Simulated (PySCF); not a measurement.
The aim was a calculation of CH₃Mg (SMILES [CH3][Mg]), doublet, geometry from GFN2-xTB (such geometries of metal compounds can be far from the true shape) (the spin is typed, not shown lowest) with PySCF with PBE0/6-31G*, IEF-PCM(water).

Input for PySCF:
```python
from pyscf import gto, scf, dft, solvent

mol = gto.Mole()
mol.atom = '''
    Mg   -0.69844116   -0.41544249   -0.56530309
    C     0.83911434    0.49911685    0.67916091
    H     1.38690743   -0.26111309    1.24713351
    H     0.39746036    1.20199386    1.39437093
    H     1.56224005    1.04972799    0.06716722
'''
mol.basis = '6-31g*'
mol.spin = 1
mol.verbose = 3
mol.build()

mf = dft.UKS(mol)
mf.xc = 'pbe0'
mf = mf.PCM()
mf.with_solvent.method = 'IEF-PCM'
mf.with_solvent.eps = 1.78
mf.kernel()
```

What the program printed (banner, timings and long lists left out):

```
WARN: PCM is an experimental feature. It is still in testing.
Features and APIs may be changed in the future.

converged SCF energy = -239.772931063125  <S^2> = 0.75493014  2S+1 = 2.0049241
```

Problem. Diagnose this run.

Solution. The optical dielectric constant of water was typed for the static one. The run ends without an error, but with the wrong result: -239.77293 Eh against -239.77687 Eh for the correct input (2.47 kcal/mol). Mend: 78.3553.
```diff
 mf.with_solvent.method = 'IEF-PCM'
-mf.with_solvent.eps = 1.78
+mf.with_solvent.eps = 78.3553
 mf.kernel()
```
